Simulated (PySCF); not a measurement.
**NQR parameters of Ag(dadH)Cl2 (SMILES [Cl][Ag]1([Cl])<-[NH]=CC=[NH]->1)**

Geometry (Å), atoms numbered from 1 in this order:
```xyz
11

Ag   -1.154   -1.194    0.032
N     1.096   -0.808    0.072
C     1.458    0.403   -0.035
C     0.396    1.445   -0.004
N    -0.809    1.054   -0.064
H     1.833   -1.514    0.032
H     2.506    0.724   -0.145
H     0.697    2.501    0.065
H    -1.533    1.774   -0.024
Cl   -3.476   -0.955    0.300
Cl   -0.917   -3.516   -0.196
```

Spin multiplicity 2.

Method: field gradients with picture change at PBE0/pcH-1 (dyall-v2z on Ag, pcH-1 with s functions decontracted on Cl), 2c X2C, spin–orbit coupling included (SNSO), isolated molecule, Gaussian nuclear model, structure from PBE0-D3(BJ)/def2-SVP; PySCF 2.14 with density-fitted X2C routines.

Quadrupole moments (barn): 35Cl -0.08165, 14N 0.02044.

Q: Give Vzz, the asymmetry η and eQq/h.

A: 
| nucleus | atoms | Vzz (au) | η | eQq/h (MHz) |
| --- | --- | --- | --- | --- |
| 35Cl | Cl10/Cl11 | 2.456 | 0.09 | -47.1 |
| 14N | N2/N5 | -0.789 | 0.61 | -3.79 |

Q: What do the heavy atoms' gradients become without picture change?

A: 
| atoms | with picture change | without |
| --- | --- | --- |
| Ag1 | 0.424 | 0.685 |

Vzz in au. Without picture change the untransformed operator acts on decoupled orbitals, whose amplitude near the nucleus is too large.

Run time: the PySCF run behind this (11 atoms in its input) took 7.6 min of wall time on one thread of AMD EPYC 9R14, with a peak memory of 1.8 GiB. The host was shared with other jobs, which can slow a run.
